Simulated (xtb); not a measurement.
Cl2Si (SMILES Cl[Si]Cl), singlet, from a rough starting geometry.

Input for xtb:
```
$ xtb mol.xyz --gfn 2 --opt vtight --json

# file mol.xyz
3

Si     0.03445543     0.00392403     0.87986347
Cl     1.03612903     1.19570307    -0.43215801
Cl    -1.01525364    -1.25740437    -0.43537822
```

Question: Predict the total energy at the end of the optimisation from GFN2-xTB (xtb 6.7.1).

Answer: -10.8758 Eh

Question: Predict the HOMO-LUMO gap from GFN2-xTB.

Answer: 2.75 eV

Question: What dipole moment does GFN2-xTB give?

Answer: 0.12 D
